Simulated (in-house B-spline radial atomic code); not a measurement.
Ionising U XXIV (U23+) with different functionals

Computed with an all-electron radial atomic-structure program (B-spline basis): scalar-relativistic (spin-free X2C) Hamiltonian, Fermi nucleus of rms radius 5.8571 fm, spin-polarised at highest spin, spherical fractional occupations for the functionals. The ionisation energy is the difference of two self-consistent energies, [Xe] 4f14 5d1 → [Xe] 4f14, without Breit or QED terms; ε is the level of the shell that loses the electron (its least bound occupied spin orbital). There is no spin-orbit coupling in this Hamiltonian.

Hybrids are left out here: with spherical fractional occupations of an open shell their exact exchange keeps a self-interaction that integer-occupation calculations don't have.

```csv
method,rung,ΔSCF (eV),-ε(5d) (eV)
LDA VWN5,LDA,?,?
BP86,GGA,580.76,566.31
BLYP,GGA,580.56,566.08
AM05,GGA,?,?
revTPSS,meta-GGA,580.53,566.17
```

What does LDA VWN5 give?

ΔSCF 581.20 eV, and -ε(5d) = 566.66 eV.

What does AM05 give?

ΔSCF 580.88 eV, and -ε(5d) = 566.41 eV.

How do they compare with the NIST value?

NIST lists 585 eV ± 4 (tabulated theory, ground level to ground level). Errors run from -4.47 to -3.80 eV; all lie within about twice that uncertainty, so the table can't rank the methods.

Cost: 5 timed runs behind this took 0.19 to 0.34 s of wall time each (median 0.22 s), on one thread (processor not recorded).
